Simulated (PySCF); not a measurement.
Two species compared at the same levels of theory.

First species: C2H8F3NSi2.
SMILES: `CN([SiH3])C[Si](F)(F)F`

Second species: C₂H₈F₃NSi₂.
InChI=1S/C2H8F3NSi2/c3-2(4,5)7-1-8-6/h1,6-8H2

Levels: B3LYP/def2-SVPD for dipole moment, HOMO energy, LUMO energy, HOMO–LUMO gap, static isotropic polarisability and electronic spatial extent ⟨r²⟩ about the centre of nuclear charge; TDDFT B3LYP/def2-SVPD for lowest singlet excitation; TDA B3LYP/def2-SVPD for lowest triplet excitation (Tamm–Dancoff); GFN2-xTB for rotational constant A and rotational constant C. Geometries: GFN2-xTB. All species are isolated and taken at one optimised geometry, non-relativistic unless stated. Electronic properties by PySCF.

The conformers computed, where there is a choice (atom-mapped SMILES and torsion angles):
- `[CH3:1][N:2]([SiH3:3])[CH2:4][Si:5]([F:6])([F:7])[F:8]`: C1–N2–C4–Si5 63°, N2–C4–Si5–F6 157°
- `[NH2:1][SiH2:2][CH2:3][SiH2:4][C:5]([F:6])([F:7])[F:8]`: N1–Si2–C3–Si4 -50°, Si2–C3–Si4–C5 -49°, C3–Si4–C5–F6 74°, H–N1–Si2–C3 62°, H–N1–Si2–C3 -164°

Values for the first species:

* Dipole moment: 2.73 D
* HOMO energy: -6.64 eV
* LUMO energy: -0.41 eV
* HOMO–LUMO gap: 6.23 eV
* Lowest singlet excitation: 5.21 eV
* Lowest triplet excitation (Tamm–Dancoff): 5.00 eV
* Static isotropic polarisability: 81.0 au
* Electronic spatial extent ⟨r²⟩ about the centre of nuclear charge: 1548 bohr²
* Rotational constant A: 2.364 GHz
* Rotational constant C: 0.765 GHz

Task: Estimate the same properties for the second species, and the change in each.

Result: 
| property | first | second | second less first |
| --- | --- | --- | --- |
| dipole moment | 2.73 D | 2.37 D | -0.36 D |
| HOMO energy | -6.64 eV | -7.40 eV | -0.76 eV |
| LUMO energy | -0.41 eV | -0.29 eV | +0.12 eV |
| HOMO–LUMO gap | 6.23 eV | 7.11 eV | +0.88 eV |
| lowest singlet excitation | 5.21 eV | 6.13 eV | +0.92 eV |
| lowest triplet excitation (Tamm–Dancoff) | 5.00 eV | 5.86 eV | +0.86 eV |
| static isotropic polarisability | 81.0 au | 87.8 au | +6.8 au |
| electronic spatial extent ⟨r²⟩ about the centre of nuclear charge | 1548 bohr² | 1518 bohr² | -30 bohr² |
| rotational constant A | 2.364 GHz | 2.151 GHz | -0.213 GHz |
| rotational constant C | 0.765 GHz | 0.803 GHz | +0.038 GHz |

On the first: In atomic units the dipole is 1.07 e·bohr (1 au = 2.5417 D). In wavenumbers S1 is 42000 cm⁻¹ (1 eV = 8065.54 cm⁻¹).

On the second: The polarisability is 13.01 Å³ as a volume (1 au = 0.148185 Å³), or 1.07 au for each of the 82 electrons. The principal polarisabilities are 81.5, 83.0 and 99.0 au; their mean is the isotropic value.

Time and hardware: of two timed runs behind this (TDDFT B3LYP/def2-SVPD; inputs of 16 atoms), the shorter took 90 s of wall time and the longer 98 s, on one thread of Arm Neoverse N1. The hosts were shared with other jobs, which can slow a run.
